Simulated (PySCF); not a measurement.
Calculation: TPSSh-D3(BJ)/def2-TZVP // BP86-D3(BJ)/def2-SVP (PySCF 2.14.0). Isolated molecules, 0 K electronic values unless said otherwise. One relaxed conformer stands for a flexible species; it need not be the lowest. 

Reference species: [Zn(OH)2] (neutral, multiplicity 1).

* **coordination number**: 2
* **charge on the central atom (meta-Löwdin)**: 1.28 e

Changed species: [Zn(N(CH3)2)2] (2 of 2 OH replaced by N(CH3)2; the reference has 0 of 2 OH replaced by N(CH3)2).

Task: Give the shifts of the coordination number and charge on the central atom (meta-Löwdin).

Result: the coordination number is nearly the same; the charge on the central atom (meta-Löwdin) drops by 0.16 e, to 1.12 e.
